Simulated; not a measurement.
All-electron atom: Bh+ in [Rn] 5f14 6d3 7s2 7p1 (not the ground configuration). Method: scalar-relativistic Kohn-Sham, PBE, spin-polarised, spherical densities, point nucleus; open shells are filled with parallel spins first (spin-orbit coupling, left out, can overturn this in heavy ions); computed with a radial shooting solver on a logarithmic mesh with Libxc functionals.

X-ray form factor f0, the Fourier transform of the density (f0(0) = 106):

sin(theta)/lambda (1/angstrom)  f0 (electrons)
0.05                                   104.599
0.1                                    101.015
0.15                                    96.394
0.2                                     91.506
0.25                                    86.665
0.3                                     81.977
0.4                                     73.247
0.5                                     65.611
0.6                                     59.161
0.8                                     49.279
1                                       42.220
1.25                                    35.774
1.5                                     30.782
2                                       22.927

Timing: the run behind this took 0.53 s (wall time) on one thread (processor not recorded).
